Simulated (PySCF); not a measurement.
From one molecule to another.

First species: C6H7ClO2SSi.
SMILES with atom numbers: `[O:1]=[S:2](=[O:3])([Cl:4])[c:5]1[cH:6][cH:7][c:8]([SiH3:9])[cH:10][cH:11]1` (hydrogens: H12 on C6; H13 on C7; H14, H15, H16 on Si9; H17 on C10; H18 on C11)

Second species: C6H7F3OS.
Geometry (GFN2-xTB, Å), atoms numbered from 1 in this order:
```
atom  x, y, z in Å
C1    -2.9765    0.6403    0.1658
C2    -1.7446    1.0561   -0.1091
C3    -0.5791    0.2121   -0.3412
C4     0.6340    0.7297   -0.5517
S5     2.2006   -0.1245   -0.9251
C6     2.5937   -0.3811    0.8687
O7     3.0750    0.9556   -1.3653
C8    -0.8053   -1.2779   -0.3011
F9     0.2999   -1.9986   -0.5536
F10   -1.2363   -1.6911    0.9068
F11   -1.7214   -1.6839   -1.1923
H12   -3.2510   -0.3968    0.2459
H13   -3.7693    1.3508    0.3230
H14   -1.5349    2.1149   -0.1726
H15    0.7604    1.8023   -0.5958
H16    3.5920   -0.8040    0.9095
H17    1.8764   -1.0715    1.2946
H18    2.5776    0.5739    1.3818
```

Levels: PBE0/pcSseg-1 for dipole moment, HOMO energy, LUMO energy and HOMO–LUMO gap; GFN2-xTB for rotational constant A and rotational constant C. Geometries: GFN2-xTB. Each structure is a single optimised conformer of the isolated species, non-relativistic unless stated. Electronic properties by PySCF.

Dipoles, sizes and rotational constants follow the conformer. The torsions of the flexible species, by atom-mapped SMILES:
- `[O:1]=[S:2](=[O:3])([Cl:4])[c:5]1[cH:6][cH:7][c:8]([SiH3:9])[cH:10][cH:11]1`: O1–S2–C5–C6 23°
- `[CH2:1]=[CH:2]/[C:3](=[CH:4]/[S@:5]([CH3:6])=[O:7])[C:8]([F:9])([F:10])[F:11]`: C1–C2–C3–C4 -177°, C3–C4–S5–C6 -87°, C2–C3–C8–F9 179°

```
             property   column X   column Y
        dipole moment     3.17 D     5.14 D
          HOMO energy   -6.92 eV   -8.39 eV
          LUMO energy   -2.03 eV   -2.21 eV
        HOMO–LUMO gap    4.89 eV    6.18 eV
rotational constant A  1.668 GHz  1.904 GHz
rotational constant C  0.552 GHz  0.345 GHz
```

Question: Which column belongs to which species?

Answer: Column X is the second species and column Y the first. The first has 18 atoms and 106 electrons, the second 18 and 94.

Question: How does each property change from the first species to the second?

Answer: dipole moment -1.97 D; HOMO energy +1.47 eV; LUMO energy +0.18 eV; HOMO–LUMO gap -1.29 eV; rotational constant A -0.236 GHz; rotational constant C +0.207 GHz.

On the first: The dipole matches unit charges of opposite sign 1.07 Å apart (1 e·Å = 4.8032 D).

On the second: The dipole matches unit charges of opposite sign 0.66 Å apart (1 e·Å = 4.8032 D).

Time and hardware: of two timed runs behind this (PBE0/pcSseg-1 NMR shielding; inputs of 18 atoms), the shorter took 46 s of wall time and the longer 60 s, on one thread (processor not recorded).
